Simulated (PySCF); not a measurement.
Run record: excited-state job, SnClMe3, `[CH3][Sn]([CH3])([CH3])[Cl]`.

Computed with TDDFT B3LYP/def2-SVPD, vertical, gas phase, core orbitals frozen in the response, def2 core potentials past Kr (PySCF 2.14.0, density-fitted response routines). Geometry: PBE0-D3(BJ)/def2-SVP. A driver script takes a list of jobs; this job's settings line and coordinates (Å) are shown.

Command:
```bash
OMP_NUM_THREADS=1 python probes_run.py task.json out
```

Input:
```
{"job": {"kind": "uv", "xc": "B3LYP", "basis": "def2-SVPD", "ip": true, "nstates": 10}, "charge": 0, "multiplicity": 1}
Sn     0.006166    -0.006988     0.383956
Cl     0.023019     0.007633     2.762420
C      2.065109    -0.010592    -0.210823
H      2.576737     0.854630     0.232724
H      2.136349     0.051993    -1.306783
H      2.555390    -0.932633     0.129771
C     -1.022425     1.784919    -0.179420
H     -2.051814     1.757555     0.203375
H     -1.048015     1.880651    -1.274755
H     -0.506208     2.657095     0.244866
C     -1.049017    -1.789238    -0.164746
H     -2.077595    -1.740383     0.218223
H     -0.549359    -2.668339     0.264187
H     -1.077775    -1.890122    -1.259773
```

Estimate the output.

```
coarse grid: 52136 points
cycle   1  E = -792.0030278080  dE = -2.142e+01  |g| = 3.060e+00  |ddm| = 1.406e+01
cycle   2  E = -758.6060975163  dE =  3.340e+01  |g| = 1.108e+01  |ddm| = 1.585e+02
cycle   3  E = -794.0761857299  dE = -3.547e+01  |g| = 5.081e-01  |ddm| = 1.586e+02
cycle   4  E = -794.1053210065  dE = -2.914e-02  |g| = 4.146e-01  |ddm| = 1.748e+00
cycle   5  E = -794.1551940255  dE = -4.987e-02  |g| = 6.646e-02  |ddm| = 7.990e-01
cycle   6  E = -794.1564044689  dE = -1.210e-03  |g| = 2.171e-02  |ddm| = 1.362e-01
cycle   7  E = -794.1565298075  dE = -1.253e-04  |g| = 6.554e-03  |ddm| = 3.487e-02
cycle   8  E = -794.1565404730  dE = -1.067e-05  |g| = 1.389e-03  |ddm| = 1.005e-02
cycle   9  E = -794.1565410162  dE = -5.431e-07  |g| = 3.137e-04  |ddm| = 2.010e-03
final grid: 107768 points
cycle  10  E = -794.1565221090  dE = -8.085e-08  |g| = 2.829e-04  |ddm| = 6.767e-03
cycle  11  E = -794.1565221094  dE = -3.747e-10  |g| = 2.866e-04  |ddm| = 9.360e-04
cycle  12  E = -794.1565221313  dE = -2.186e-08  |g| = 4.168e-05  |ddm| = 4.310e-04
cycle  13  E = -794.1565221318  dE = -4.807e-10  |g| = 5.914e-06  |ddm| = 5.561e-05
converged SCF energy = -794.1565221318

Static polarisability (au): isotropic 93.766, principal 93.431 93.750 94.117

Singlet excitations
state   eV       nm        f      main configurations
  1   6.3508    195.2   0.08173   H->L 0.68, H->L+1 0.25
  2   6.3576    195.0   0.08356   H-1->L 0.68, H-1->L+1 0.25
  3   6.6579    186.2   0.04067   H->L+1 0.71, H->L 0.27
  4   6.6645    186.0   0.04292   H-1->L+1 0.71, H-1->L 0.27
  5   7.2834    170.2   0.02283   H-2->L 0.62, H-2->L+1 0.14, H-3->L 0.13
  6   7.2858    170.2   0.02526   H-3->L 0.62, H-3->L+1 0.14, H-2->L 0.13
  7   7.5643    163.9   0.00042   H-1->L+2 0.37, H->L+3 0.36, H->L+2 0.19
  8   7.5857    163.4   0.03568   H->L+2 0.44, H-1->L+3 0.38, H-1->L+2 0.09
  9   7.5880    163.4   0.03970   H->L+3 0.46, H-1->L+2 0.35
 10   7.6101    162.9   0.00707   H-2->L+1 0.47, H-3->L+1 0.21, H-2->L 0.14

Triplet excitations (Tamm-Dancoff, eV): 5.8421 5.8456 6.4138 6.4162
Vertical ionisation energy (delta-SCF) = 9.7113 eV
```

The SCF starts on a coarse grid where the log names one; the energy can jump when the final grid takes over, and dE then counts from the start density on the new grid. H and L stand for HOMO and LUMO; the number after each pair is its weight.

Give S1 in cm⁻¹ and kJ/mol.

6.3508 eV × 8065.54 = 51223 cm⁻¹; × 96.485 = 612.8 kJ/mol.

Give the mean polarisability as a volume in Å³, and the ratio of the largest to the smallest principal value.

93.766 au × 0.148185 = 13.89 Å³; 94.117/93.431 = 1.01.

In short: HOMO -7.71 eV, LUMO -0.50 eV; lowest singlet 6.35 eV; lowest triplet 5.84 eV (Tamm–Dancoff); mean polarisability 93.8 au.

Atoms past krypton carry effective core potentials; spin–orbit coupling is left out.

The run took 4.1 min of wall time (with the writing of density and orbital grids) on one thread, AMD EPYC (x86_64), no GPU, on a shared host, and the process peaked at 0.96 GiB of memory.
Labels such as C1 count atoms from 1, the log's own numbers from 0.
